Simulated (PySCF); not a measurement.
CH4ClFOSi (SMILES CO[SiH](F)Cl), singlet, at a GFN2-xTB geometry; CASSCF(6,8)/STO-3G in PySCF.

A correct input:

Here is a job for PySCF.
```python
from pyscf import gto, scf, mcscf
import numpy

mol = gto.M(
    atom='''
Si    0.12559811    0.18220390    0.47175699
F     0.05311132    1.74539152    0.08662478
Cl    1.74810392   -0.62734793   -0.31760481
O    -1.08753614   -0.58202506   -0.24898703
C    -2.47312405   -0.36338892   -0.21342974
H     0.08888454    0.18809852    1.91762591
H    -2.70483510    0.68792248   -0.38988432
H    -2.87653535   -0.66037598    0.75621067
H    -2.92262276   -0.97357466   -0.99641679
''',
    basis='sto-3g',
    verbose=4,
)

mf = scf.RHF(mol)
mf.kernel()
mc = mcscf.CASSCF(mf, 8, 6)
mc.fix_spin_(ss=0.0)
mc.kernel()
occ = numpy.linalg.eigvalsh(mc.fcisolver.make_rdm1(mc.ci, mc.ncas, mc.nelecas))[::-1]
ss = mc.fcisolver.spin_square(mc.ci, mc.ncas, mc.nelecas)[0]
print('natural occupations', occ.round(4), ' <S^2>', round(ss, 4))
```

It converges to -951.93837 Eh.

Edit:
```diff
 mf.kernel()
-mc = mcscf.CASSCF(mf, 8, 6)
+mc = mcscf.CASSCF(mf, 6, 8)
 mc.fix_spin_(ss=0.0)
```

Q: Predict the outcome of the edited job.

A: The numbers of orbitals and electrons are swapped; PySCF takes orbitals first. The run ends without an error, but with the wrong result: -951.91965 Eh against -951.93837 Eh for the correct input (11.74 kcal/mol).

Edit:
```diff
 mf.kernel()
-mc = mcscf.CASSCF(mf, 8, 6)
+mc = mcscf.CASSCF(mf, 8, 7)
 mc.fix_spin_(ss=0.0)
```

Q: What does the program do after this edit?

A: The active electrons leave an odd number for the core. The run stops with an error: `AssertionError`.
